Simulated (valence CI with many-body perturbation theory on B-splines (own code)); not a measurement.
# Rf⁷³⁺: E2, M1 decay

Calculated by configuration interaction combined with many-body perturbation theory (CI+MBPT): three valence electrons over a frozen Dirac-Fock core [Ar] 3d10, a basis of 11 s, 11 p, 9 d, 7 f, 5 g, 2 h, 1 i functions for each j, with the one-electron correlation potential Σ1, the two-electron term Σ2, the three-electron term Σ3, Breit, model QED; selected CI, second order for the rest (own B-spline code, finite nucleus).

No measured spectrum was set against this ion. As an estimate, large intervals hold to a few tenths of a per cent, small ones and those within an open d or f shell to about a per cent.

Lines 1 to 7 of 7 in falling wavelength, among levels below 2040.4 eV, chosen from the decays that carry over 1 % of a level's rate. Wavelengths and rates use the calculated energies. Electric multipoles are in the length gauge, E1 and E2 with the static RPA response of the core. S is in atomic units (e²a₀⁴ for E2 and M2, e²a₀⁶ for E3), for M1 in squared Bohr magnetons. Weak lines are less certain than strong ones. Lines between different terms over intervals too small for the method are left out, as are lines whose strength nearly cancels.

Levels are named by their leading jj configuration (3d3/2^4 stands for four electrons in 3d with j = 3/2), which in mixed levels can hold well under half, so a name can repeat and another be missing. Letters in brackets count levels of one name in rising energy.

```json
{"λ vac (Å)": "20.76", "Upper": "(4s 4p3/2 4d5/2) J=9/2", "Lower": "(4s 4p1/2 4d5/2) J=7/2", "Type": "M1", "A (s⁻¹)": "9.93e+08", "S (a.u.)": "3.29e+00"}
{"λ vac (Å)": "20.76", "Upper": "(4s 4p3/2 4d5/2) J=9/2", "Lower": "(4s 4p1/2 4d5/2) J=7/2", "Type": "E2", "A (s⁻¹)": "8.98e+07", "S (a.u.)": "3.09e-03"}
{"λ vac (Å)": "20.37", "Upper": "(4s 4p3/2 4d5/2) J=9/2", "Lower": "(4s 4p1/2 4d5/2) J=5/2 [a]", "Type": "E2", "A (s⁻¹)": "1.74e+08", "S (a.u.)": "5.45e-03"}
{"λ vac (Å)": "19.83", "Upper": "(4s^2 4p3/2) J=3/2", "Lower": "(4s^2 4p1/2) J=1/2", "Type": "M1", "A (s⁻¹)": "1.02e+09", "S (a.u.)": "1.18e+00"}
{"λ vac (Å)": "19.83", "Upper": "(4s^2 4p3/2) J=3/2", "Lower": "(4s^2 4p1/2) J=1/2", "Type": "E2", "A (s⁻¹)": "3.12e+08", "S (a.u.)": "3.42e-03"}
{"λ vac (Å)": "11.66", "Upper": "(4s 4p1/2 4d3/2) J=5/2", "Lower": "(4s^2 4p1/2) J=1/2", "Type": "E2", "A (s⁻¹)": "3.20e+09", "S (a.u.)": "3.69e-03"}
{"λ vac (Å)": "11.52", "Upper": "(4p1/2^2 4d3/2) J=3/2", "Lower": "(4s 4p1/2^2) J=1/2", "Type": "E2", "A (s⁻¹)": "5.36e+09", "S (a.u.)": "3.89e-03"}
```

Cost: the calculation behind this needed 3.2 min of wall time on one thread of Intel Xeon Platinum 8488C (Sapphire Rapids). The host was shared with other jobs, which can slow a run.
